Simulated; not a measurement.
The structure below was handed to an optimiser as a first guess. Li(Me) (intended: SMILES [Li][CH3]), all coordinates scaled by 0.88.

```xyz
5

Li    -1.0992    -0.6599    -0.9220
C      0.0716     0.0462     0.0651
H      0.5855    -0.5979     0.5665
H     -0.2794     0.6560     0.7226
H      0.7215     0.5556    -0.4323
```
Charge 0, spin multiplicity 1.

Method: PBE-D3(BJ)/def2-TZVP, restricted.

After 6 energy evaluations the energy has fallen by 38.2 kcal/mol and the intended bonds are there. The end point (C3v): minimum.

Final geometry:
```xyz
5

Li    -1.2825    -0.7660    -1.0681
C      0.0957     0.0572     0.0798
H      0.6770    -0.6875     0.6539
H     -0.3275     0.7527     0.8276
H      0.8373     0.6436    -0.4933
```

Bonds are judged by distance (1.2 times the sum of covalent radii, 1.32 for bridging hydrogen, 1.5 where pieces are held stiffly; atoms across a flat four-ring of two O, N, S or halogen bridges, and doubly bridged s-block atoms, are not joined).
